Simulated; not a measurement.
Reactions of `O=C=N[SiH](F)Cl`.

Gas-phase electronic energies from the program, PBE0-D4/def2-TZVP geometries. CCSD(T)/CBS is the MP2 limit (def2-TZVPP, def2-QZVPP) plus CCSD(T) − MP2 in def2-TZVPP, frozen cores. This one scheme is used for every species. Double bonds are as drawn, so ΔE can hold a change between cis and trans. Functionals use def2-TZVPP. B3LYP here is the variant with VWN-RPA as its local correlation; programs differ in this. For Ga, Ge outer-core shells are correlated without core-valence functions, which leaves a few kJ/mol of doubt a bond. Scalar relativity is left out up to krypton. One conformer a species, not always the lowest.

```csv
reaction,B3LYP-D4 (kJ/mol),CCSD(T)/CBS(def2) (kJ/mol)
`O=C=N[SiH](F)Cl` + `[SiH3][CH2][GaH][Cl]` → `F[SiH](Cl)C[SiH3]` + `O=C=[N][GaH][Cl]`,10,10
`O=C=N[SiH](F)Cl` + `F/C=C/C(F)=C\F` → `O=C=N[SiH2]Cl` + `F/C=C(/F)C=C(F)F`,211,224
`O=C=N[SiH](F)Cl` + `CCF` → `C[C@H](F)[Si@H](F)Cl` + `N=C=O`,121,122
`O=C=N[SiH](F)Cl` + `C[SiH](Cl)S[SiH2]Cl` → `C[Si@@H](Cl)S[Si@@H](F)Cl` + `O=C=N[SiH2]Cl`,6,7
`O=C=N[SiH](F)Cl` + `O[SiH2]S[SiH2]Cl` → `O=C=N[SiH2]F` + `O[SiH2]S[SiH](Cl)Cl`,6,5
`O=C=N[SiH](F)Cl` + `N#[C][GeH3]` → `N#C[SiH](F)Cl` + `O=C=[N][GeH3]`,58,57
```

Largest T1 diagnostic: 0.018, for `N=C=O`.

Wall times of runs on species here: PBE0-D4/def2-TZVP vibrational analysis (12 runs), 16 s to 3 min each. They ran on 2 to 8 threads of various AMD EPYC, Arm Neoverse and Intel Xeon processors (where recorded). Some shared hosts; development build.
